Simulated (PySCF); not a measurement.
**Level dependence for `[CH3][Cd][CH3]`, C₂H₆Cd**

Geometry:
```csv
atom,x (Å),y (Å),z (Å)
Cd1,0.024,-0.015,-0.003
C2,0.006,-0.033,2.112
H3,-0.456,0.886,2.505
H4,1.026,-0.101,2.520
H5,-0.569,-0.891,2.495
C6,0.026,0.015,-2.118
H7,-1.003,0.001,-2.511
H8,0.558,-0.856,-2.529
H9,0.520,0.924,-2.497
```

Two-component X2C with spin–orbit coupling, PySCF, PBE0-D3(BJ)/def2-SVP geometry. At B3LYP/pcJ-1 (dyall-v2z on Cd), spin–orbit X2C: σ(Cd, atom 1), ppm = 3801; σ(C2), ppm = 182.7; Vzz(Cd, atom 1), au = -5.845.

Question: How do these values move with BHandHLYP; KT2?

Answer: 
| level | σ(Cd, atom 1), ppm | σ(C2), ppm | Vzz(Cd, atom 1), au | basis functions |
| --- | --- | --- | --- | --- |
| BHandHLYP | 3922 | 190.9 | -6.550 | 241 |
| KT2 | 3826 | 187.9 | -5.351 | 241 |

σ(Cd, atom 1), ppm: from 3801 (B3LYP) to 3922 (BHandHLYP). σ(C2), ppm: from 182.7 (B3LYP) to 190.9 (BHandHLYP). Vzz(Cd, atom 1), au: from -6.550 (BHandHLYP) to -5.351 (KT2).

Time and hardware: 3 timed runs behind this (inputs of 9 atoms) took 45 s to 2 min of wall time each, on one thread of Arm Neoverse V2. The hosts were shared, so the times are rough.
